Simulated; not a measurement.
Task: Species: Po29+. Configuration: [Kr] 4d10 4f9. Calculated with a radial shooting solver on a logarithmic mesh with Libxc functionals: Dirac Kohn-Sham, exchange-only PBE, spin-unpolarised, spherical densities, finite nucleus; open shells fill j = l - 1/2 first; Fermi nuclear charge, rms radius 5.5628 fm.

Spin-orbit splittings of the eigenvalues, e(l+1/2) - e(l-1/2), with zeta = 2 splitting/(2l+1) and mean radii in bohr:

| shell | occ. | splitting (eV) | zeta (eV) | <r> j=l-1/2 | <r> j=l+1/2 |
|---|---|---|---|---|---|
| 2p | 6 | 2457 | 1638 | 0.05290 | 0.06207 |
| 3p | 6 | 554.6 | 369.7 | 0.1584 | 0.1749 |
| 3d | 10 | 117.3 | 46.91 | 0.1516 | 0.1566 |
| 4p | 6 | 147.9 | 98.60 | 0.3598 | 0.3903 |
| 4d | 10 | ? | ? | 0.3862 | 0.3952 |
| 4f | 9 | 7.566 | 2.162 | 0.3782 | 0.3822 |

Estimate the 4d splitting.

Result: 28.94 eV (zeta = 11.57 eV).

Time and hardware: the run behind this took 0.1 s of wall time on one thread (processor not recorded).
